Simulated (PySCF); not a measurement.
Isomers C7H11OP:

A. `C(=C)CP=C=C(C)OC`
B. SMILES COc1[pH]cc(C)c1C
C. `InChI=1S/C7H11OP/c1-5-4-7(8-3)6(2)9-5/h4,9H,1-3H3`
D. `C=CC1=C(C(C)C)[P@@H]1=O`

Spectrum 1. $^{1}$H NMR (300 MHz, computed): δ 7.72 (m, 1H), 6.98 (m, 1H), 6.19 (m, 1H), 6.14 (m, 1H), 3.10 (m, 1H), 1.34 (d, 3H), 1.13 (d, 3H). $^{13}$C{$^{1}$H} NMR (computed): δ 176.9 (C), 161.6 (C), 137.4 (CH2), 129.8 (CH), 32.4 (CH), 24.6 (CH3), 22.9 (CH3).

Spectrum 2. $^{1}$H NMR (300 MHz, computed): δ 6.25 (m, 1H), 5.17 (m, 1H), 5.12 (m, 1H), 3.80 (s, 3H), 2.67 (m, 2H), 2.28 (s, 3H). $^{13}$C{$^{1}$H} NMR (computed): δ 268.8 (C), 157.2 (C), 145.7 (CH), 118.0 (CH2), 55.0 (CH3), 41.3 (CH2), 18.6 (CH3).

Spectrum 3. $^{1}$H NMR (300 MHz, computed): δ 6.76 (m, 1H), 4.69 (m, 1H), 3.99 (s, 3H), 2.37 (m, 3H), 2.14 (m, 3H). $^{13}$C{$^{1}$H} NMR (computed): δ 165.4 (C), 154.7 (C), 132.0 (CH), 119.0 (C), 58.2 (CH3), 21.4 (CH3), 13.8 (CH3).

Spectrum 4. $^{1}$H NMR (300 MHz, computed): δ 5.67 (m, 1H), 4.95 (m, 1H), 3.92 (s, 3H), 2.23 (s, 3H), 2.10 (s, 3H). $^{13}$C{$^{1}$H} NMR (computed): δ 176.5 (C), 160.8 (C), 128.4 (C), 112.0 (CH), 60.0 (CH3), 21.6 (CH3), 12.5 (CH3).

[PySCF: structure optimised with GFN2-xTB; GIAO PBE0/pcSseg-1 shieldings; non-relativistic Hamiltonian; rapidly exchanging positions averaged; a single conformation; in vacuum]

References, each an isolated molecule treated in the same way: TMS for $^{1}$H (σ = 31.72 ppm), $^{13}$C (σ = 186.93 ppm). Splittings of carbon signals by F and P are missing where no couplings were computed. Where no couplings were computed, multiplicities follow the n + 1 count of equivalent neighbours, and m marks all less simple cases (inequivalent or close neighbours, rings, F or P nearby). Shifts are as computed. Against solution values, carbons near 30 ppm lie about +3 ppm off and those near 130 ppm about +5 ppm. Of 1211 compounds with measured shifts, 218 miss one by over three times the rms of a fit or turn the order of signals round; such compounds aren't used in these exercises.

Question: Match each spectrum to its structure.

Answer: 1–D, 2–A, 3–C, 4–B.

- Spectrum 1 (D): 7 $^{13}$C signals; δC 161.6 is a fully substituted alkene carbon; δC 137.4 is a terminal =CH2 carbon.
- Spectrum 2 (A): 7 $^{13}$C signals; δC 157.2 is an alkene carbon bearing oxygen; δC 145.7 is an alkene CH.
- Spectrum 3 (C): 7 $^{13}$C signals; δC 58.2 is a methyl carbon bonded to O; δC 21.4 is a methyl carbon on an unsaturated ring.
- Spectrum 4 (B): 7 $^{13}$C signals; δC 60.0 is a methyl carbon bonded to O; δC 21.6 is a methyl carbon on an unsaturated ring.

Cost: 4 timed runs behind this (PBE0/pcSseg-1 NMR shielding; inputs of 20 atoms) needed 34 s to 2.1 min of wall time each, on one thread of Arm Neoverse V1 or Intel Xeon 6975P-C (where recorded). Some hosts were shared, so the times are rough.
